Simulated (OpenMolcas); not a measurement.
**Pa4+: moving or changing the point charges**

Pa4+ among 2 point charges of -1 e arranged as a linear pair (D∞h), 2.26 Å from the ion.
```
   0.0000    0.0000    2.2600  -1.00
   0.0000    0.0000   -2.2600  -1.00
```

```
Program             : OpenMolcas 26.06
Method              : SS-CASPT2, IPEA 0.25 Eh, imaginary shift 0.1 Eh (closed shells correlated: 6s 6p)
Basis               : ANO-RCC-VDZP [8s7p5d3f1g]
Scalar Hamiltonian  : DKH2, point nucleus
Active space        : 1 electron in 7 orbitals (5f)
State averaging     : 2S+1 = 2 odd, 7 roots
Spin-orbit coupling : RASSI with atomic mean-field integrals over the reference wave functions
```

Runs around this geometry, states (labels by Λ). Energies in cm-1 above the lowest state or level, χT in cm3 K/mol.

```tsv
R (Å)	Ground state	First state of that spin	First gap with spin-orbit (degeneracies)	Width of lowest J	χT at 300 K
2.26	2Φ	2Δ 2200	2400 (2, 2)	4509	0.592
2.39	2Φ	2Δ 1920	2080 (2, 2)	3805	0.601
2.65	2Φ	2Δ 1470	1580 (2, 2)	2769	0.620
```

Taking the width of the lowest J multiplet as R^-n, n = -ln(2769 / 4509) / ln(2.65 / 2.26) = 3.1 between the shortest and longest distance.

Point charges carry no covalency, so the field is a model and not that of real ligands. No measured value stands beside these numbers.

Time and hardware: 3 timed runs behind this needed 1.1 to 1.7 s of wall time each, on one thread (processor not recorded). Launch command of the longest: `OMP_NUM_THREADS=1 MOLCAS_MEM=2252 MOLCAS_PROJECT=a pymolcas a.inp > a.log`.
